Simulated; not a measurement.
Two isomers of C10H7F3O2: A = `O=C(CC(=O)C(F)(F)F)c1ccccc1`, B = `O=C(/C=C(\O)c1ccccc1)C(F)(F)F`.

Calculated with an electronic-structure code (gas phase, PBE0-D4/def2-TZVP geometries, no zero-point term in ΔE). CBS: MP2 limit from def2 TZ/QZ plus the TZ coupled-cluster correction, frozen cores. DFT in def2-TZVPP. B3LYP here is the variant with VWN-RPA as its local correlation; programs differ in this. Each species was taken in one conformer, which may not be the lowest.

**Question.** Which isomer does CCSD(T)/CBS put lower? Give the gap. (Best estimate.)

**Answer.** The calculation gave: A, by 7.7 kcal/mol.

**Question.** Give E(B) − E(A) in kcal/mol with B3LYP-D4, ωB97M-V, LDA (SPW92), r2SCAN-D4, HF/def2-TZVPP, CCSD/def2-TZVPP, PBE-D4. (Best estimate.)

**Answer.** The calculation gave: B3LYP-D4 5.6, ωB97M-V 7.9, LDA (SPW92) 0.2, r2SCAN-D4 4.5, HF/def2-TZVPP 11.9, CCSD/def2-TZVPP 9.4, PBE-D4 4.0. None reverses the order clearly.

Largest T1 diagnostic: 0.013.

From r2SCAN to r2SCAN0 (25 % exact exchange), in def2-TZVPP and without D4, E(B) − E(A) moves by +0.9 kcal/mol. At CCSD(T), def2-SVP lies +3.7 kcal/mol from the extrapolated value and def2-TZVPP +0.8 kcal/mol.

Wall-clock times of runs on species here (22 atoms): PBE0-D4/def2-TZVPP single point (2 runs), 2.2 to 2.4 s each; CCSD(T)/def2-TZVPP single point (2 runs), 80 to 82 s each. They ran on one NVIDIA H100 GPU, with 11 threads of AMD EPYC 7R13. The hosts were shared, and the program was a development build.
